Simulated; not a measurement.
Results of a calculation; reference values are marked as such.
Species: Rn III. Configuration: [Hg] 6p4. Code: a radial shooting solver on a logarithmic mesh with Libxc functionals. Model: Dirac Kohn-Sham, exchange-only LDA, spin-unpolarised, spherical densities, finite nucleus; open shells fill j = l - 1/2 first; Fermi nuclear charge, rms radius 5.6915 fm.

Radial electron density D(r) = 4 pi r^2 rho(r):

```
   r/bohr * D(r) (the largest magnitude, 163, reaches the edge; | marks zero)
0.0009173 |    *
 0.001243 |      *
 0.001671 |          *
 0.002265 |               *
 0.003046 |                     *
 0.004128 |                            *
 0.005549 |                                   *
 0.007521 |                                        *
  0.01011 |                                          *
   0.0137 |                                        *
  0.01857 |                                     *
  0.02497 |                                       *
  0.03384 |                                                *
   0.0455 |                                                      *
  0.06166 |                                                 *
   0.0829 |                                           *
   0.1124 |                                                 *
   0.1511 |                                                *
   0.2047 |                                *
   0.2752 |                                 *
    0.373 |                                 *
   0.5015 |                  *
   0.6797 |          *
   0.9139 |        *
    1.239 |    *
    1.665 | *
    2.257 |*
    3.034 *
    4.112 *
    5.529 *
    7.493 *
```

D(r) has 4 maxima, at r = 0.00995, 0.0462, 0.129, 0.326 bohr, and minima at 0.0200, 0.0822, 0.233 bohr, inside which lie 2.05, 11.00, 30.17 electrons.

The calculation behind this needed 0.13 s (wall time) on one thread (processor not recorded).
